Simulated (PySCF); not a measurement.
AlFH5N, neutral, multiplicity 1. Atoms are numbered in the order given.

```xyz
8

Al     0.6206    -0.3289     0.0000
H      1.4032    -0.2847     1.3810
H      1.4032    -0.2847    -1.3810
F     -0.7984    -1.2366     0.0000
N     -0.3146     1.5027     0.0000
H     -0.9095     1.5848    -0.8203
H      0.3321     2.2864     0.0000
H     -0.9095     1.5848     0.8203
```

The structure is a stationary point at B3LYP-D3(BJ)/def2-TZVP.

These are HF/pcSseg-2 (PySCF) values and carry that method's errors.

GIAO shieldings, no solvent; atoms alike by connectivity are averaged. δ = σ(ref) − σ: ¹H against TMS (σ = 31.98 ppm); ¹⁹F against CFCl3 (σ = 237.3 ppm); ¹⁵N against NH3 (σ = 262.2 ppm), references at their B3LYP-D3(BJ)/def2-TZVP geometries, non-relativistic.

```tsv
atoms	nucleus	count	δ (ppm)
H2, H3	¹H	2	4.02
H6, H7, H8	¹H	3	…
F4	¹⁹F	1	…
N5	¹⁵N	1	23.3
```

Fill in the missing entries. (The exact figures need the calculation; the answer reports its results.)


- F4, δ (ppm): -162.8
- H6, H7, H8, δ (ppm): 2.42
